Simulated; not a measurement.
Reactions of `[F][Ga]([SiH3])[Cl]`.

Computed with an electronic-structure code on PBE0-D4/def2-TZVP structures; ΔE is electronic, products minus reactants. CBS: MP2 limit from def2 TZ/QZ plus the TZ coupled-cluster correction, frozen cores. This one scheme is used for every species. Functionals use def2-TZVPP. B3LYP here is the variant with VWN-RPA as its local correlation; programs differ in this. Open shells (•) are unrestricted, without spin–orbit coupling. Elements past krypton have def2 core potentials. For Br, Ga, Ge, In, Sn outer-core shells are correlated without core-valence functions, which leaves a few kJ/mol of doubt a bond. Scalar relativity is left out up to krypton. Each species was taken in one conformer, which may not be the lowest.

```csv
reaction,CCSD(T)/CBS(def2) (kJ/mol)
`[F][Ga]([SiH3])[Cl]` → `[F][Ga][Cl]`• + `[SiH3]`•,316
`[F][Ga]([SiH3])[Cl]` + `C=N` → `N=[CH][Ga]([F])[SiH3]` + HCl,?
`[F][Ga]([SiH3])[Cl]` + `[NH2][InH][Cl]` → `[F][GaH][SiH3]` + `[NH2][In]([Cl])[Cl]`,?
`[F][Ga]([SiH3])[Cl]` + `CCB(S)Cl` → `[SiH3][Ga]([Cl])[Cl]` + `CCB(F)S`,-76
`[F][Ga]([SiH3])[Cl]` + `B1C[SiH2][SiH2]1` → `[SiH3]C1B[SiH2][SiH2]1` + `[F][GaH][Cl]`,13
`[F][Ga]([SiH3])[Cl]` + HBr → `[F][Ga]([Cl])[Br]` + SiH₄,-82
`[F][Ga]([SiH3])[Cl]` + H–F → `[F][Ga]([F])[SiH3]` + HCl,?
`[F][Ga]([SiH3])[Cl]` + `C[CH]1[CH2][GeH2]1` → `[SiH3][GaH][Cl]` + `C[C]1(F)[CH2][GeH2]1`,179
`[F][Ga]([SiH3])[Cl]` + H₂O → `[OH][Ga]([F])[Cl]` + SiH₄,-14
`[F][Ga]([SiH3])[Cl]` + `C[O][SnH]([OH])[Cl]` → `C[O][SnH]([Cl])[O][SiH3]` + `[F][GaH][Cl]`,-77
```

(1) Fill in the missing values. (An estimate is asked.)

Largest T1 diagnostic: 0.016, for `[F][Ga][Cl]`•.

Answers

(1) The program gave: `[F][Ga]([SiH3])[Cl]` + `C=N` → `N=[CH][Ga]([F])[SiH3]` + HCl: +141.3 kJ/mol; `[F][Ga]([SiH3])[Cl]` + `[NH2][InH][Cl]` → `[F][GaH][SiH3]` + `[NH2][In]([Cl])[Cl]`: +22.5 kJ/mol; `[F][Ga]([SiH3])[Cl]` + H–F → `[F][Ga]([F])[SiH3]` + HCl: +33.9 kJ/mol.

Wall times of runs on species here (2 to 14 atoms): PBE0-D4/def2-TZVPP single point (27 runs), 0.15 to 8 s each on 2 to 4 threads, plus one NVIDIA H100 GPU for one of the runs; PBE0-D4/def2-TZVP vibrational analysis (22 runs), 0.8 s to 3.9 min each on 2 to 4 threads, plus one NVIDIA H100 GPU for one of the runs. They ran on various AMD EPYC and Arm Neoverse processors (where recorded). Some hosts and some GPUs were shared with other jobs. The program was a development build.
